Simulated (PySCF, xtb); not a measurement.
C₆H₆O, SMILES C(=C)=C1C=COC1. Other conformers were not sampled.

Harmonic wavenumbers (cm⁻¹) from GFN2-xTB in xtb at its own minimum, in rising order: 121, 142, 232, 343, 505, 506, 538, 598, 791, 793, 827, 859, 874, 950, 982, 985, 1048, 1127, 1147, 1161, 1230, 1270, 1338, 1451, 1462, 1618, 2074, 2901, 2933, 3050, 3051, 3140, 3187.

Problem. What does PySCF with PBE-D3(BJ)/def2-SVP give at its own minimum? (The exact figures need the calculation; the answer reports its results.)

Solution. 98, 154, 207, 377, 513, 521, 551, 612, 746, 811, 837, 850, 865, 942, 957, 961, 1027, 1141, 1159, 1165, 1239, 1264, 1349, 1412, 1440, 1598, 2009, 2975, 3017, 3026, 3090, 3168, 3207. Paired by order, the mean absolute difference is 24 cm⁻¹ and the zero-point energies are 61.8 and 61.9 kcal/mol.
